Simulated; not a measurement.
# Nudged elastic band run: Cl$_{4}$FHSi

input.yaml

```yaml
crystal:
  periodic: [false, false, false]
  atoms:
    - { symbol: Si, position_ang: [0.302579, -0.000216, -0.280806] }
    - { symbol: F, position_ang: [0.040762, 0.000284, 1.31309] }
    - { symbol: Cl, position_ang: [2.308303, 7.0e-05, -0.562635] }
    - { symbol: Cl, position_ang: [-0.536047, 1.66957, -1.054485] }
    - { symbol: Cl, position_ang: [-0.535593, -1.670741, -1.053387] }
    - { symbol: Cl, position_ang: [-3.161418, 0.000472, 1.931269] }
    - { symbol: H, position_ang: [-1.888987, 0.000561, 2.134253] }
basis:
  gaussian: { orbitals: def2-SVP }
hamiltonian:
  xc: pbe0
neb:
  order_check: false
  images: 5
  f_tol: 0.05
  max_iterations: 60
  final_atoms:
    - { symbol: Si, position_ang: [-0.41808249, 0.38251321, -0.48636664] }
    - { symbol: F, position_ang: [-0.29931577, -1.32112569, 2.44001385] }
    - { symbol: Cl, position_ang: [1.44019531, 0.69157779, 0.26274143] }
    - { symbol: Cl, position_ang: [-0.69967869, 1.55909524, -2.12324474] }
    - { symbol: Cl, position_ang: [-0.69705333, -1.56123697, -0.98943396] }
    - { symbol: Cl, position_ang: [-1.82323733, 0.93747755, 0.91227096] }
    - { symbol: H, position_ang: [-0.9732287, -0.68830115, 2.41131809] }
  initial_path:
    images:
      - { positions_ang: [[0.302579, -0.000216, -0.280806], [0.040762, 0.000284, 1.31309], [2.308303, 7.0e-05, -0.562635], [-0.536047, 1.66957, -1.054485], [-0.535593, -1.670741, -1.053387], [-3.161418, 0.000472, 1.931269], [-1.888987, 0.000561, 2.134253]] }
      - { positions_ang: [[0.20549743, -0.00016488, -0.18160494], [0.00929662, 0.00039332, 1.5272963], [2.21972243, 2.181e-05, -0.58336975], [-0.67994204, 1.69227112, -0.94509393], [-0.67951754, -1.69333614, -0.94395468], [-2.88062247, 0.00029277, 1.52262671], [-1.66483543, 0.000522, 2.03139929]] }
      - { positions_ang: [[0.10841585, -0.00011376, -0.08240388], [-0.02216875, 0.00050264, 1.7415026], [2.13114185, -2.638e-05, -0.60410451], [-0.82383708, 1.71497224, -0.83570285], [-0.82344207, -1.71593127, -0.83452237], [-2.59982695, 0.00011354, 1.11398442], [-1.44068385, 0.000483, 1.92854559]] }
      - { positions_ang: [[0.01133428, -6.265e-05, 0.01679718], [-0.05363413, 0.00061197, 1.9557089], [2.04256128, -7.458e-05, -0.62483926], [-0.96773212, 1.73767335, -0.72631178], [-0.96736661, -1.73852641, -0.72509005], [-2.31903142, -6.568e-05, 0.70534213], [-1.21653228, 0.000444, 1.82569188]] }
      - { positions_ang: [[-0.13180465, 0.12746264, -0.15092409], [-0.13552801, -0.43996725, 2.11714388], [1.84177262, 0.23047621, -0.32897903], [-0.87838097, 1.67814732, -1.1919561], [-0.87726218, -1.67942993, -0.81320469], [-2.15376673, 0.31244873, 0.77431841], [-1.13543108, -0.22913772, 2.02090062]] }
      - { positions_ang: [[-0.27494357, 0.25498793, -0.31864536], [-0.21742189, -0.88054647, 2.27857887], [1.64098396, 0.461027, -0.0331188], [-0.78902983, 1.61862128, -1.65760042], [-0.78715775, -1.62033345, -0.90131932], [-1.98850203, 0.62496314, 0.84329469], [-1.05432989, -0.45871943, 2.21610936]] }
      - { positions_ang: [[-0.41808249, 0.38251321, -0.48636664], [-0.29931577, -1.32112569, 2.44001385], [1.44019531, 0.69157779, 0.26274143], [-0.69967869, 1.55909524, -2.12324474], [-0.69705333, -1.56123697, -0.98943396], [-1.82323733, 0.93747755, 0.91227096], [-0.9732287, -0.68830115, 2.41131809]] }
```

Run as:

```bash
$ dft run input.yaml --threads 2 --pin off --max-ram 3072MiB --backend cpu --events-out ev --progress --plain --runs-dir out
```

Output, in part (warnings, iteration lines, the closing report on the highest movable image, with atoms numbered from 0):

```
NEB end point (image 0): max|allowed force component| = 1.761e-2 eV/Å (the criterion of neb.relax_end_points is 1.000e-2)
NEB end point (image 6): max|allowed force component| = 2.084e-2 eV/Å (the criterion of neb.relax_end_points is 1.000e-2)
NEB iter   1: max|band force component| = 3.869e0 eV/Å  barrier→ = 3.8418 eV  barrier← = 3.3913 eV  Δτ_max = 0.2000 Å  (175 SCF iters)
NEB iter   2: max|band force component| = 1.977e0 eV/Å  barrier→ = 2.1394 eV  barrier← = 1.6889 eV  Δτ_max = 0.2000 Å  (155 SCF iters)
NEB iter   3: max|band force component| = 1.260e0 eV/Å  barrier→ = 1.7205 eV  barrier← = 1.2700 eV  Δτ_max = 0.1945 Å  (145 SCF iters)
NEB iter   4: max|band force component| = 7.242e-1 eV/Å  barrier→ = 1.7149 eV  barrier← = 1.2644 eV  Δτ_max = 0.1590 Å  (139 SCF iters)
NEB iter   5: max|band force component| = 6.483e-1 eV/Å  barrier→ = 1.6785 eV  barrier← = 1.2279 eV  Δτ_max = 0.0621 Å  (138 SCF iters)
NEB iter   6: max|band force component| = 4.022e-1 eV/Å  barrier→ = 1.6351 eV  barrier← = 1.1846 eV  CI = image 3  Δτ_max = 0.0609 Å  (130 SCF iters)
NEB iter   7: max|band force component| = 1.722e-1 eV/Å  barrier→ = 1.6309 eV  barrier← = 1.1803 eV  CI = image 3  Δτ_max = 0.0219 Å  (130 SCF iters)
NEB iter   8: max|band force component| = 9.785e-2 eV/Å  barrier→ = 1.6291 eV  barrier← = 1.1786 eV  CI = image 3  Δτ_max = 0.0510 Å  (131 SCF iters)
NEB iter   9: max|band force component| = 4.093e-2 eV/Å  barrier→ = 1.6280 eV  barrier← = 1.1775 eV  CI = image 3  Δτ_max = 0.0226 Å  (125 SCF iters)
NEB iter  10: max|band force component| = 5.522e-2 eV/Å  barrier→ = 1.6271 eV  barrier← = 1.1766 eV  CI = image 3  Δτ_max = 0.0378 Å  (23 SCF iters)
NEB iter  11: max|band force component| = 4.564e-2 eV/Å  barrier→ = 1.6264 eV  barrier← = 1.1759 eV  CI = image 3  Δτ_max = 0.0189 Å  (131 SCF iters)
NEB iter  12: max|band force component| = 5.515e-2 eV/Å  barrier→ = 1.6254 eV  barrier← = 1.1749 eV  CI = image 3  Δτ_max = 0.0189 Å  (23 SCF iters)
NEB iter  13: max|band force component| = 3.505e-2 eV/Å  barrier→ = 1.6246 eV  barrier← = 1.1741 eV  CI = image 3  Δτ_max = 0.0167 Å  (133 SCF iters)
NEB iter  14: max|band force component| = 5.643e-2 eV/Å  barrier→ = 1.6238 eV  barrier← = 1.1733 eV  CI = image 3  Δτ_max = 0.0189 Å  (24 SCF iters)
NEB iter  15: max|band force component| = 5.410e-2 eV/Å  barrier→ = 1.6231 eV  barrier← = 1.1726 eV  CI = image 3  Δτ_max = 0.0377 Å  (131 SCF iters)
NEB iter  16: max|band force component| = 3.468e-2 eV/Å  barrier→ = 1.6223 eV  barrier← = 1.1718 eV  CI = image 3  Δτ_max = 0.0221 Å  (132 SCF iters)
NEB iter  17: max|band force component| = 6.664e-2 eV/Å  barrier→ = 1.6215 eV  barrier← = 1.1710 eV  CI = image 3  Δτ_max = 0.0377 Å  (23 SCF iters)
NEB iter  18: max|band force component| = 3.249e-2 eV/Å  barrier→ = 1.6208 eV  barrier← = 1.1702 eV  CI = image 3  Δτ_max = 0.0263 Å  (132 SCF iters)
NEB iter  19: max|band force component| = 7.446e-2 eV/Å  barrier→ = 1.6199 eV  barrier← = 1.1694 eV  CI = image 3  Δτ_max = 0.0689 Å  (23 SCF iters)
NEB iter  20: max|band force component| = 2.075e-2 eV/Å  barrier→ = 1.6193 eV  barrier← = 1.1688 eV  CI = image 3  Δτ_max = 0.0226 Å  (132 SCF iters)
NEB iter  21: max|band force component| = 4.400e-2 eV/Å  barrier→ = 1.6186 eV  barrier← = 1.1681 eV  CI = image 3  Δτ_max = 0.0244 Å  (23 SCF iters)
NEB iter  22: max|band force component| = 7.560e-2 eV/Å  barrier→ = 1.6180 eV  barrier← = 1.1675 eV  CI = image 3  Δτ_max = 0.0753 Å  (24 SCF iters)
NEB iter  23: max|band force component| = 2.846e-2 eV/Å  barrier→ = 1.6173 eV  barrier← = 1.1668 eV  CI = image 3  Δτ_max = 0.0179 Å  (130 SCF iters)
NEB iter  24: max|band force component| = 3.424e-2 eV/Å  barrier→ = 1.6169 eV  barrier← = 1.1664 eV  CI = image 3  Δτ_max = 0.0152 Å  (23 SCF iters)
NEB iter  25: max|band force component| = 5.599e-2 eV/Å  barrier→ = 1.6164 eV  barrier← = 1.1659 eV  CI = image 3  Δτ_max = 0.0881 Å  (23 SCF iters)
NEB iter  26: max|band force component| = 3.551e-2 eV/Å  barrier→ = 1.6160 eV  barrier← = 1.1655 eV  CI = image 3  Δτ_max = 0.0166 Å  (130 SCF iters)
NEB iter  27: max|band force component| = 3.823e-2 eV/Å  barrier→ = 1.6156 eV  barrier← = 1.1651 eV  CI = image 3  Δτ_max = 0.0000 Å  (149 SCF iters)
Total energy: -60663.07730235 eV, -2229.3269719506 hartree
Atom 0 at    -0.257170     0.035043    -0.063297 Å, force    -0.000091     0.010358     0.009808 eV/Å
Atom 1 at    -0.067145    -0.662335     1.618095 Å, force     0.008156    -0.015418    -0.006987 eV/Å
Atom 2 at     1.747852     0.488283    -0.025445 Å, force    -0.003113     0.003343     0.003536 eV/Å
Atom 3 at    -0.879622     1.453473    -1.431587 Å, force    -0.004581    -0.001818    -0.005806 eV/Å
Atom 4 at    -0.728080    -1.756747    -0.912030 Å, force    -0.000564    -0.004346     0.000788 eV/Å
Atom 5 at    -2.165378     0.652765     1.305796 Å, force     0.012924     0.001557    -0.002322 eV/Å
Atom 6 at    -1.120857    -0.210483     1.935768 Å, force    -0.012730     0.006324     0.000983 eV/Å
Dipole moment:    -0.110208    -0.057024     0.283609 e Å
```

The run converged. The band force fell under the threshold earlier too, but the program's further tests of the path sent the band on. A vibrational analysis at the climbing image gives one clearly imaginary mode, 563i cm⁻¹: a first-order saddle point. The orbitals stay closed-shell, which can raise the energy where a bond breaks towards radicals; this wasn't checked here.

Final band (atoms are numbered from 1 in the order of the input):

| image | path coordinate (Å) | energy (eV) | Si1–F2 (Å) | Cl6–H7 (Å) | Si1–Cl6 (Å) |
| --- | --- | --- | --- | --- | --- |
| 0 | 0.00 | 0.00 | 1.62 | 1.29 | 4.11 |
| 1 | 0.83 | 0.05 | 1.62 | 1.29 | 3.84 |
| 2 | 1.67 | 0.67 | 1.65 | 1.30 | 3.14 |
| 3 | 2.51 | 1.62 | 1.83 | 1.49 | 2.43 |
| 4 | 3.11 | 1.07 | 2.24 | 1.88 | 2.16 |
| 5 | 3.71 | 0.58 | 2.80 | 2.12 | 2.08 |
| 6 | 4.32 | 0.45 | 3.39 | 2.37 | 2.06 |

Time of the run: 3 min on 2 threads of Intel(R) Xeon(R) 6975P-C (Granite Rapids), on a shared host, peak memory 0.31 GiB.
